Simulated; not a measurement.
Harmonic frequencies (cm⁻¹) at PBE0-D4/def2-TZVP from the program: 111, 234, 238, 348, 364, 399, 455, 514, 546, 569, 622, 648, 704, 779, 823, 912, 936, 968, 998, 1384, 1912, 2168, 2176, 2186, 2188, 3051, 3122.

Problem. Which molecule is it?
A. `C1[SiH2][AlH][SiH2]1`
B. `[CH3][Al]1[SiH2][SiH2]1`
C. `[SiH3][CH]1[AlH][SiH2]1`
D. `[AlH2][SiH]1C[SiH2]1`

Solution. A.

Wall times of runs on species here: PBE0-D4/def2-TZVP vibrational analysis (4 runs), 3.6 to 6.6 min each. They ran on 2 threads of various Arm Neoverse and Intel Xeon processors. Shared hosts; development build.
